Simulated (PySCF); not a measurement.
## Excitation energy of Po²⁺ by level of theory

Po²⁺ [Xe] 4f14 5d10 6s2 6p2 (3P) → Po²⁺ [Xe] 4f14 5d10 6s2 6p1 7s1 (3P), as a difference of total energies. Calculation: PySCF 2.14, in aug-cc-pwCVTZ-DK3; the spin-free X2C one-electron Hamiltonian (Gaussian nucleus). Correlated levels: valence: [Xe] 4f14 5d10 frozen. The calculations carry no spin-orbit coupling.

```
           method  excitation energy (cm⁻¹)
              UHF                     93898
    MP2 (valence)                     93703
SCS-MP2 (valence)                     93871
   CCSD (valence)                     93547
CCSD(T) (valence)                     93408
```

Spin-orbit coupling is strong in these open shells (close to jj coupling). The scalar numbers leave it out and a first-order estimate fails, so it can dominate the gap to the real levels.

The promoted electron is Rydberg-like, and one or two diffuse shells describe it only roughly, which tends to raise the upper state.
